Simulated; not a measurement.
The input (input.yaml):

```yaml
crystal:
  periodic: [false, false, false]
  atoms:
    - { symbol: Si, position_ang: [0.397064, -0.513027, -0.240722] }
    - { symbol: H, position_ang: [-1.400314, -0.432628, 1.735434] }
    - { symbol: Si, position_ang: [2.287681, -0.102592, -1.60165] }
    - { symbol: H, position_ang: [3.026407, -1.364868, -1.886314] }
    - { symbol: H, position_ang: [1.875607, 0.50486, -2.8974] }
    - { symbol: H, position_ang: [3.225831, 0.837168, -0.924653] }
    - { symbol: Si, position_ang: [-0.637408, 1.602309, -0.003619] }
    - { symbol: H, position_ang: [-2.102016, 1.492304, 0.241766] }
    - { symbol: H, position_ang: [-0.028137, 2.367684, 1.118187] }
    - { symbol: H, position_ang: [-0.443659, 2.37038, -1.264841] }
    - { symbol: Si, position_ang: [-1.029011, -1.976923, -1.421026] }
    - { symbol: H, position_ang: [-2.177896, -2.393021, -0.568576] }
    - { symbol: H, position_ang: [-1.56899, -1.324881, -2.647347] }
    - { symbol: H, position_ang: [-0.286509, -3.202529, -1.828274] }
    - { symbol: P, position_ang: [1.175807, -1.34749, 1.659844] }
    - { symbol: H, position_ang: [0.250707, -2.417216, 1.807516] }
    - { symbol: H, position_ang: [2.173206, -2.173245, 1.062448] }
    - { symbol: H, position_ang: [-1.221672, -0.571286, 2.406727] }
basis:
  gaussian: { orbitals: "6-31G*" }
hamiltonian:
  xc: b3lyp
relax:
  f_tol: 0.03
  max_steps: 50
```

Run as:

```bash
$ dft run input.yaml --threads 4 --pin off --max-ram 5120MiB --backend cpu --events-out ev --progress --plain --runs-dir out
```

Hardware: 4 threads of Arm Neoverse V1, with other jobs on the host.

Task: Roughly how long does this run take, and how much memory?

Result: 85 s, with a peak of 0.35 GiB, for 25 ionic steps.
